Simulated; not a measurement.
`[CH3][Ga]([OH])[OH]` + NH₃ → `[CH3][Ga]([NH2])[OH]` + H₂O  (ligand exchange at a Ga–O bond)

Calculated with an electronic-structure code (gas phase, PBE0-D4/def2-TZVP geometries, no zero-point term in ΔE). CCSD(T)/CBS adds triple-zeta CCSD(T) − MP2 to the extrapolated MP2 energy (def2 sets, frozen cores). This one scheme is used for every species. DFT in def2-TZVPP. B3LYP here is the variant with VWN-RPA as its local correlation; programs differ in this. For Ga outer-core shells are correlated without core-valence functions, which leaves a few kJ/mol of doubt a bond. Scalar relativity is left out up to krypton. One conformer a species, not always the lowest.

Q: Is it downhill or uphill in electronic energy at CCSD(T)/CBS, and by how much? (Estimate.)

A: Computed: Uphill: ΔE = +20.3 kJ/mol.

Q: What do these levels give: LDA (SPW92), B97M-V, B3LYP-D4, ωB97M-V, BLYP, r2SCAN, B3LYP, r2SCAN0, BHLYP, RPA@PBE/def2-TZVPP, CCSD(T)/def2-TZVPP, HF/def2-QZVPP? (An estimate is asked.)

A: Computed: LDA (SPW92) 21.1, B97M-V 32.4, B3LYP-D4 26.6, ωB97M-V 25.2, BLYP 32.8, r2SCAN 28.2, B3LYP 29.2, r2SCAN0 25.1, BHLYP 27.2, RPA@PBE/def2-TZVPP 25.3, CCSD(T)/def2-TZVPP 24.4, HF/def2-QZVPP 28.0 kJ/mol.

Largest T1 diagnostic among the species: 0.014.

At CCSD(T), def2-SVP lies +8.2 kJ/mol from the extrapolated value and def2-TZVPP +4.1 kJ/mol. From r2SCAN to r2SCAN0 (25 % exact exchange), in def2-TZVPP and without D4, ΔE moves by −3.1 kJ/mol. In def2-TZVPP, CCSD(T) changes the Hartree–Fock value by −4.0 kJ/mol (the triples alone add +0.4 kJ/mol) and MP2 changes it by −4.5 kJ/mol.

Wall-clock times of runs on species here (3 to 10 atoms): PBE0-D4/def2-TZVPP single point (4 runs), 0.2 to 1.8 s each; B97M-V/def2-TZVPP single point (4 runs), 0.55 to 4.1 s each; PBE0-D4/def2-TZVP relaxation (4 runs), 0.8 to 33 s each; PBE0-D4/def2-TZVP vibrational analysis (4 runs), 0.8 to 90 s each. They ran on 2 to 4 threads of various AMD EPYC and Intel Xeon processors (where recorded). Some hosts were shared with other jobs. The program was a development build.
